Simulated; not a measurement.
Species: C₄H₁₀OSi, charge 0, multiplicity 1. SMILES: C[SiH2]CC(C)=O
Geometry from a B3LYP-D3(BJ)/def2-TZVP optimisation:
```xyz
16

C      2.3071    -0.4258     0.2189
Si     1.1119     0.3991    -0.9550
C     -0.4197     1.0303    -0.0218
C     -1.1798    -0.1115     0.5932
C     -2.3312    -0.6715    -0.2115
O     -0.8648    -0.5806     1.6661
H      3.1546    -0.8535    -0.3200
H      2.6923     0.2922     0.9453
H      1.8084    -1.2228     0.7724
H      1.7372     1.5614    -1.6330
H      0.6599    -0.5540    -2.0007
H     -1.0374     1.5997    -0.7191
H     -0.0628     1.6912     0.7703
H     -3.1368     0.0665    -0.2548
H     -2.7007    -1.5845     0.2492
H     -2.0220    -0.8672    -1.2408
```
Charge 0, spin multiplicity 1.

Quantity: atomisation energy (electronic, to ground-state atoms); the coupled-cluster value holds the core correlation from cc-pwCVTZ, in eV. Valence correlation only, unless marked. Open shells are spin-unrestricted. No spin-orbit coupling. Non-relativistic. CBS(X,Y): correlation extrapolated as X^-3; Hartree-Fock from the larger set.

Level to compare with: CCSD(T)/CBS(cc-pV(T+d)Z,cc-pV(Q+d)Z) plus the core term, 64.96 eV. It is a level with limits of its own, and the differences hold the functionals' basis error too.

**Question.** Rank these functionals by how close they come to CCSD(T)/CBS(cc-pV(T+d)Z,cc-pV(Q+d)Z), closest first: LC-wPBE/def2-TZVPD; r2SCANh/def2-TZVPD; r2SCAN0/def2-TZVPD.

**Answer.** LC-wPBE/def2-TZVPD (range-separated hybrid, 64.60 eV, difference -0.36), r2SCANh/def2-TZVPD (hybrid meta-GGA, 64.51 eV, difference -0.45), r2SCAN0/def2-TZVPD (hybrid meta-GGA, 64.03 eV, difference -0.93)
